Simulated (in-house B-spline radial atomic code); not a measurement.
Solving the quasi-particle equation for 6p up of Po⁺

Configuration [Xe] 4f14 5d10 6s2 6p3, highest spin, start PBE0; correlation leaves out the 14 deepest shells. Computed with an all-electron radial atomic-structure program (B-spline basis): all electrons, scalar-relativistic (spin-free one-electron X2C), finite nucleus, each spin shell either full or empty, empty states to l = 9 with an (l + 1/2)⁻⁴ tail; G0W0 by contour deformation at full frequency.

Spin-orbit coupling, left out, splits p levels strongly here.

Spin-orbit coupling splits this shell strongly; the level is its average.

At the mean-field level ε = -15.024 eV the matrix elements are Σx = -17.437 eV, v_xc = -14.681 eV and Σc(ε) = -0.365 eV, and the slope of the correlation self-energy is dΣc/dω = -0.0459. The quasi-particle energy solves E = ε + Σx − v_xc + Σc(E).

Problem. What does the linearised equation give?

Solution. Z = 1/(1 − dΣc/dω) = 1/1.0459 = 0.9561. The first-order shift is Σx − v_xc + Σc(ε) = -17.437 − (-14.681) + (-0.365) = -3.121 eV, so E ≈ ε + Z × shift = -15.024 + 0.9561 × (-3.121) = -18.008 eV.

Problem. How does that compare with the full solution and with static screening?

Solution. Solving the equation at full frequency dependence gives E = -17.995 eV, where Σc = -0.215 eV and the weight is 0.946; the linearised value is off by 13 meV. Leaving Z out would give -18.145 eV. Static COHSEX puts -1.315 eV in place of Σc and gives -19.095 eV, 1.10 eV deeper.

The calculation behind this needed 1.2 s on one thread of Intel Xeon 6975P-C (Granite Rapids). The host was shared with other jobs, which can slow a run.
